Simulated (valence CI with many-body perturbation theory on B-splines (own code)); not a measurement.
# Forbidden lines of Cf XVII

Method: relativistic CI+MBPT: four valence electrons over a frozen Dirac-Fock core [Xe] 4f14 5d10, a basis of 7 s, 7 p, 7 d, 7 f, 4 g, 2 h functions for each j, with the one-electron correlation potential Σ1 (screened to all orders), the two-electron term Σ2, the three-electron term Σ3, Breit, model QED; selected single and double excitations, second order for the rest, scaled by the run's own slope (own B-spline code, finite nucleus).

No measured levels were compared; by estimate terms of the open shell hold to a few per cent of their energy, and close levels can change places; configurations with another count of f electrons can be misplaced by thousands of cm⁻¹. Among the levels kept, up to 270 cm⁻¹ of a level comes from second order outside the variational space, and about a tenth of that is noise between levels of different J, which matters for small intervals.

Lines 1 to 50 of 119 in falling wavelength, among levels below 470110 cm⁻¹, chosen from the decays that carry over 1 % of a level's rate. Wavelengths and rates use the calculated energies, so an error of 2000 cm⁻¹ moves a line at 2063 nm by 41 % and its rate by three times that or more. Electric multipoles are in the length gauge, E1 and E2 with the static RPA response of the core. Weak lines are less certain than strong ones. Lines between different terms over intervals too small for the method are left out, as are lines whose strength nearly cancels.

Levels are named by their leading jj configuration (3d3/2^4 stands for four electrons in 3d with j = 3/2), which in mixed levels can hold well under half, so a name can repeat and another be missing.

```tsv
λ vac (nm)	Upper	Lower	Type	A (s⁻¹)	Branch %
2063	(5f5/2 6s^2 6p1/2) J=2	(5f5/2 6s^2 6p1/2) J=3	M1	8.93e-02	100.0
1529	(5f5/2 5f7/2 6s^2) J=1	(5f5/2^2 6s^2) J=0	M1	4.15e+00	2.7
1490	(5f5/2 5f7/2 6s^2) J=1	(5f5/2 5f7/2 6s^2) J=2	M1	2.86e+00	1.9
1364	(5f5/2^2 6s^2) J=4	(5f5/2 6s^2 6p1/2) J=3	M1	1.66e-01	99.8
857.0	(5f5/2 5f7/2 6s^2) J=3	(5f7/2 6s^2 6p1/2) J=4	M1	1.08e+00	1.5
798.7	(5f5/2 5f7/2 6s^2) J=3	(5f5/2^2 6s^2) J=2	M1	3.86e+01	52.4
757.8	(5f5/2 5f7/2 6s^2) J=2	(5f5/2 5f7/2 6s^2) J=3	M1	8.26e+00	4.9
714.2	(5f5/2 5f7/2 6s^2) J=6	(5f5/2 5f7/2 6s^2) J=5	M1	5.14e+01	100.0
685.4	(5f7/2^2 6s^2) J=4	(5f5/2 5f7/2 6s^2) J=4	M1	1.84e+01	5.4
652.0	(5f7/2 6s^2 6p1/2) J=4	(5f5/2^2 6s^2) J=4	M1	1.71e+01	17.0
625.5	(5f7/2^2 6s^2) J=2	(5f5/2 5f7/2 6s^2) J=1	M1	3.13e+01	11.5
625.2	(5f7/2 6s^2 6p1/2) J=3	(5f5/2^2 6s^2) J=4	M1	1.46e+00	1.8
589.2	(5f5/2^2 6s^2) J=2	(5f5/2 6s^2 6p1/2) J=2	M1	2.51e+00	89.5
541.1	(5f7/2 6s^2 6p1/2) J=3	(5f5/2 6s^2 6p1/2) J=2	M1	7.85e+01	94.3
534.0	(5f7/2^2 6s^2) J=6	(5f5/2 5f7/2 6s^2) J=6	M1	2.93e+01	17.9
522.7	(5f5/2 5f7/2 6s^2) J=5	(5f5/2^2 6s^2) J=4	M1	1.45e+02	99.8
518.4	(5f7/2^2 6s^2) J=4	(5f5/2 5f7/2 6s^2) J=3	M1	5.57e+01	16.4
458.3	(5f5/2^2 6s^2) J=2	(5f5/2 6s^2 6p1/2) J=3	M1	2.43e-01	8.7
441.1	(5f7/2 6s^2 6p1/2) J=4	(5f5/2 6s^2 6p1/2) J=3	M1	8.37e+01	83.0
440.6	(5f7/2^2 6s^2) J=2	(5f5/2 5f7/2 6s^2) J=2	M1	1.36e+02	49.7
428.7	(5f7/2 6s^2 6p1/2) J=3	(5f5/2 6s^2 6p1/2) J=3	M1	3.27e+00	3.9
413.1	(5f5/2 5f7/2 6s^2) J=2	(5f7/2 6s^2 6p1/2) J=3	M1	2.16e+01	12.9
388.9	(5f5/2 5f7/2 6s^2) J=2	(5f5/2^2 6s^2) J=2	M1	4.27e+01	25.5
386.3	(5f5/2^2 6s^2) J=0	(5f5/2^2 6s^2) J=2	E2	9.19e-01	34.2
370.3	(5f5/2 5f7/2 6s^2) J=3	(5f5/2^2 6s^2) J=4	M1	4.49e+00	6.1
368.1	(5f7/2^2 6s^2) J=4	(5f5/2 5f7/2 6s^2) J=5	M1	1.88e+01	5.6
339.1	(5f5/2 5f7/2 6s^2) J=3	(5f5/2 6s^2 6p1/2) J=2	M1	1.69e+01	22.9
330.0	(5f7/2^2 6s^2) J=4	(5f7/2 6s^2 6p1/2) J=3	M1	6.40e+01	18.9
323.0	(5f7/2^2 6s^2) J=4	(5f7/2 6s^2 6p1/2) J=4	M1	1.13e+02	33.2
315.4	(5f5/2 5f7/2 6s^2) J=4	(5f5/2^2 6s^2) J=4	M1	3.33e+01	11.9
308.4	(5f5/2 5f7/2 6s^2) J=1	(5f5/2^2 6s^2) J=2	M1	7.25e+00	4.7
305.5	(5f7/2^2 6s^2) J=6	(5f5/2 5f7/2 6s^2) J=5	M1	1.34e+02	82.0
291.2	(5f5/2 5f7/2 6s^2) J=3	(5f5/2 6s^2 6p1/2) J=3	M1	1.18e+01	16.1
278.6	(5f7/2^2 6s^2) J=2	(5f5/2 5f7/2 6s^2) J=3	M1	3.47e+01	12.7
256.2	(5f5/2 5f7/2 6s^2) J=4	(5f5/2 6s^2 6p1/2) J=3	M1	2.44e+02	86.8
234.3	(5f5/2 5f7/2 6s^2) J=2	(5f5/2 6s^2 6p1/2) J=2	M1	8.89e+01	53.1
233.3	(5f5/2^2 6s^2) J=0	(5f5/2 6s^2 6p1/2) J=2	E2	1.77e+00	65.8
213.2	(5f7/2^2 6s^2) J=2	(5f7/2 6s^2 6p1/2) J=3	M1	5.53e+01	20.2
213.0	(5f5/2 5f7/2 6s^2) J=1	(6s^2 6p1/2^2) J=0	M1	1.29e+02	83.9
210.4	(5f5/2 5f7/2 6s^2) J=2	(5f5/2 6s^2 6p1/2) J=3	M1	5.04e+00	3.0
202.4	(5f5/2 5f7/2 6s^2) J=1	(5f5/2 6s^2 6p1/2) J=2	M1	9.84e+00	6.4
192.4	(5f7/2^2 6s^2) J=0	(5f5/2 5f7/2 6s^2) J=1	M1	8.10e+02	93.2
186.5	(5f7/2^2 6s^2) J=4	(5f5/2 6s^2 6p1/2) J=3	M1	6.91e+01	20.4
170.4	(5f7/2^2 6s^2) J=0	(5f5/2 5f7/2 6s^2) J=2	E2	1.48e+01	1.7
152.9	(5f7/2^2 6s^2) J=2	(5f5/2 6s^2 6p1/2) J=2	M1	7.60e+00	2.8
142.4	(5f7/2^2 6s^2) J=2	(5f5/2 6s^2 6p1/2) J=3	M1	6.65e+00	2.4
118.5	(5f7/2^2 6s^2) J=0	(5f5/2^2 6s^2) J=2	E2	1.88e+01	2.2
98.65	(5f7/2^2 6s^2) J=0	(5f5/2 6s^2 6p1/2) J=2	E2	2.35e+01	2.7
60.27	(5f7/2 6s^2 6p3/2) J=3	(5f7/2^2 6s^2) J=2	E2	1.60e+03	1.4
59.87	(5f5/2 6s^2 6p3/2) J=2	(5f5/2 5f7/2 6s^2) J=2	E2	1.34e+03	1.5
```

Timing: the calculation behind this needed 5.9 min (wall time) on one thread of Intel Xeon at 2.3 GHz. The host was shared with other jobs, which can slow a run.
